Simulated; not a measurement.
Consider the redistribution: `C#[C][GeH2][CH3]` + `[Cl][AlH][Cl]` → `C#[C][GeH2][Cl]` + `[CH3][AlH][Cl]`.

Calculated with an electronic-structure code (gas phase, PBE0-D4/def2-TZVP geometries, no zero-point term in ΔE). CCSD(T)/CBS adds triple-zeta CCSD(T) − MP2 to the extrapolated MP2 energy (def2 sets, frozen cores). This one scheme is used for every species. DFT in def2-TZVPP. For Ge outer-core shells are correlated without core-valence functions, which leaves a few kJ/mol of doubt a bond. Scalar relativity is left out up to krypton.

```csv
level,ΔE (eV)
r2SCAN0,0.83
MP2/def2-SVP,0.89
CCSD/def2-TZVPP,0.86
MP2/CBS(def2),0.89
```

(1) What does CCSD(T)/CBS give? (Estimate.)

Largest T1 diagnostic among the species: 0.012.

Results:

(1) Computed: +0.87 eV. The listed levels differ from it by -0.04, 0.02, -0.01, 0.02 eV.

Leaving LDA and LC-ωPBE aside and taking each functional with its dispersion term where it has one, the values, not all of them listed here, spread over 0.07 eV, from BLYP-D4 to PBE-QIDH. From BLYP to BHLYP (50 % exact exchange), in def2-TZVPP and without D4, ΔE moves by +0.05 eV. In def2-TZVPP, CCSD(T) changes the Hartree–Fock value by +0.04 eV (the triples alone add −0.00 eV) and MP2 changes it by +0.06 eV.

CCSD(T)/CBS has its own doubt, a few kJ/mol and more with outer-core shells, so smaller differences from it don't rank the levels.

Wall-clock times of runs on species here (4 to 10 atoms): BLYP-D4/def2-TZVPP single point (4 runs), 0.7 to 1.8 s each; PBE0-D4/def2-TZVP vibrational analysis (4 runs), 11 s to 1.9 min each. They ran on 2 to 4 threads of Arm Neoverse V1 or Arm Neoverse V2 (where recorded). Some hosts were shared, and the program was a development build.
